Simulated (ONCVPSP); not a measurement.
# thorium, ONCV: configuration errors across variants

thorium (Th), optimised norm-conserving Vanderbilt (ONCV), made with ONCVPSP 4.0.1 (PBE, fully relativistic). Core [Xe] 4f14 5d10, reference 6s2 6p6 6d2 7s2. Waves: 6s+7s: rc 2.35 bohr, ncon 3, nbas 8, qcut 6 1/bohr, 3 projectors, debl 2.4 Ha; 6p: rc 2.35 bohr, ncon 3, nbas 6, qcut 4.8 1/bohr, 2 projectors, debl 3.5 Ha; 6d: rc 4.00 bohr, ncon 5, nbas 9, qcut 3.7 1/bohr, 1 projector; f scattering state at 0.4 Ha: rc 3.30 bohr, ncon 4, nbas 7, qcut 3.7 1/bohr, 1 projector. Local part: polynomial inside 2.20 bohr (lpopt 1, dvloc0 1 Ha). Core correction: Teter function, fcfact 3.75, rcfact 1.4.

Open shells are filled in proportion to 2j + 1.

In the f channel the program set the typed energies aside and used -0.125 Ha (j = l + 1/2; the other j can differ).

All-electron excitation energies from the reference (eV): (1) 6s2 6p6 6d2 7s1 6.890; (2) 6s2 6p6 6d2 7s0 19.067; (3) 6s2 6p6 6d1 7s0 37.837; (4) 6s2 6p6 6d2 7s0 7p2 6.544.

Errors AE − PS in meV (a dash: test not solved or not reliable):

| change | (1) | (2) | (3) | (4) | bound ghosts | GHOST(+) flags above zero |
| --- | --- | --- | --- | --- | --- | --- |
| base | -1.2 | -6.6 | +3.5 | +15 | none | s |
| core correction Teter function, fcfact 1.4, rcfact 1.4 | -0.9 | -4.2 | +8.8 | +16 | none | s |
| core correction Teter function, fcfact 1.9, rcfact 1.4 | -0.9 | -4.7 | +7.7 | +16 | none | s |
| core correction Teter function, fcfact 2.9, rcfact 1.4 | -1.1 | -5.7 | +5.5 | +15 | none | s |
| core correction Teter function, fcfact 3.8, rcfact 1.4 | -1.2 | -6.6 | +3.4 | +15 | none | s |
| core correction Teter function, fcfact 5.1, rcfact 1.4 | -1.4 | -7.9 | +0.2 | +14 | none | s |
| core correction Teter function, fcfact 6.1, rcfact 1.4 | -1.5 | -8.8 | -2.2 | +13 | none | s |
| core correction Teter function, fcfact 6.8, rcfact 1.4 | -1.6 | -9.4 | -4.0 | +13 | none | s |
| core correction Teter function, fcfact 7.8, rcfact 1.4 | -1.7 | -10 | -6.5 | +12 | none | s |

Q: Give the same row for: core correction Teter function, fcfact 4.4, rcfact 1.4.

A: -1.3, -7.2, +1.9, +14; bound ghosts: none; GHOST(+) flags above zero: s.

Timing: 9 timed runs behind this took 6.4 to 6.5 s of wall time each (median 6.5 s), on one thread (processor not recorded).
